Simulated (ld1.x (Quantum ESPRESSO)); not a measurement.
**Er: PAW pseudisation with PBE, scalar-relativistic reference atom.**

ld1.x (Quantum ESPRESSO) 7.5 input, shortened:

```
&input
   title='Er', zed=68., rel=1, dft='PBE', iswitch=3,
   config='[Xe] 4f12 5d0 6s0 6p0'
 /
 &inputp
   pseudotype=3, lpaw=.true., tm=.true., lloc=-1, rcloc=1.20,
   nlcc=.true., new_core_ps=.true.,
   which_augfun='BESSEL', rmatch_augfun=1.05
 /
8
6S  1  0   0.00   0.00  2.35  3.25  0.0
6S  1  0   0.00  -0.80  2.35  3.25  0.0
6P  2  1   0.00   0.00  3.10  3.40  0.0
6P  2  1   0.00  -0.10  3.10  3.40  0.0
5D  3  2   0.00   0.00  1.90  2.35  0.0
5D  3  2   0.00   0.15  1.90  2.35  0.0
4F  4  3  12.00   0.00  1.05  1.25  0.0
4F  4  3   0.00   4.00  1.05  1.25  0.0
 &test
   configts(1)='4f12 5d0 6s0 6p0'
 /
```

All-electron outer shells of the reference configuration (PBE, scalar-relativistic, ld1.x):

```
shell  level (eV)  outermost node (bohr)  outermost maximum (bohr)
   5s      -66.32                   0.60                      1.11
   5p      -40.77                   0.65                      1.28
   4f      -17.44                      –                      0.51
   6s      -14.88                   1.50                      2.98
   5d      -13.48                   0.73                      1.88
   6p      -10.30                   1.80                      3.69
```

Calculated quality:

```json
{
  "Ghost test": "ghost state, extra bound levels that the all-electron valence spectrum of the same l lacks: p at -135.1 eV (s not tested); a true bound ghost makes a file unfit for plane-wave use (spherical-Bessel basis up to 400 Ry, 20 bohr box)",
  "Configuration tests": "test run stopped at test 5 of 7 (negative rho), 2 before it not solved; not counted: 4f12 5d0 6s2 6p0 (solver errors, printed error -2450 eV); 4f11 5d1 6s2 6p0 (solver errors, printed error -2439 eV)",
  "Lowest eigenvalue of the overlap operator": "-0.19 (s channel); it is negative, so in a basis up to 400 Ry S is not positive definite and the file is unfit for use"
}
```

Note: ghost state, extra bound levels that the all-electron valence spectrum of the same l lacks: p at -135.1 eV (s not tested). A true bound ghost makes a file unfit for plane-wave use. Its overlap operator is not positive definite in a basis up to 400 Ry (lowest eigenvalue s -0.19), so the file is unfit for use: the generalised eigenproblem breaks down once the basis is large enough, and its test numbers describe a broken file.

Generation and tests took about 2.4 s on one core of a shared server CPU.
